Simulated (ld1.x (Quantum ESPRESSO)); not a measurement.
Values are calculated unless marked as measured or tabulated.
# Pseudopotentials across the periodic table

Generated with ld1.x 7.5 (TM, RRKJ, ultrasoft, PAW), atompaw 4.2 or ONCVPSP 4.0.1. The cutoff is in Ry: for ld1.x and atompaw files where the sum of valence levels is converged to 10 mRy in a Bessel basis, for ONCV files where the hardest occupied wave has 1 mHa per electron of residual kinetic energy. The error is the largest all-electron minus pseudo excitation energy over each file’s own four to seven test configurations (ionisations up to +4, promotions, holes and added fractions of an electron), all of which were solved. The labels leave out finer settings (local radius, basis sizes, second energies), which also bear on the numbers. Spin-polarised tests are not counted. The rows are a selection from randomly drawn settings: files with unsolved tests, undetermined cutoffs or missed reference levels are left out.

```csv
element,potential,cutoff (Ry),largest error (meV),bound ghosts
Ca,"RRKJ, LDA (PZ), scalar-relativistic, rc 2.80/3.10/3.40 (spd), local s, core correction no, reference 3d0.5 4s1.5 4p0",12,+355,none
Cu,"TM, PBE, scalar-relativistic, rc 2.20/3.80/1.40 (spd), local s, core correction no, reference 3d10 4s1 4p0",140,-1025,none
Zn,"PAW, LDA (PZ), scalar-relativistic, rc 1.05/1.45/1.20 (spd), local smoothed, core correction yes, reference 3s2 3p6 3d9 4s0 4p0",100,-36,none
Ra,"TM, PBE, scalar-relativistic, rc 3.30/3.45/4.20 (spd), local s, core correction yes, reference 6p6 6d0 7s2 7p0",8,-402,none
```

(1) Fill in the row for Mo: ultrasoft, LDA (PZ), scalar-relativistic, rc 1.90/1.80/1.90 (spd), local smoothed, core correction no, reference 4s2 4p6 4d4 5s2 5p0.

(2) Fill in the row for Rb: TM, PBEsol, scalar-relativistic, rc 1.95/2.10/2.50 (spd), local smoothed, core correction yes, reference 4s2 4p6 4d0 5s0 5p0.

(3) Fill in the row for Mo: TM semilocal, LDA (PZ), scalar-relativistic, rc 2.20/4.20/1.50/3.65 (spdf), local p, core correction yes, reference 4d5 5s1 5p0.

Answers

(1) cutoff 30 Ry, largest error -42 meV, bound ghosts: none.

(2) cutoff 30 Ry, largest error +131 meV, bound ghosts: none.

(3) cutoff 45 Ry, largest error -395 meV, bound ghosts: none.

Run times: 7 timed runs behind this needed 1.4 to 4 s of wall time each (median 2 s), on one thread (processor not recorded).
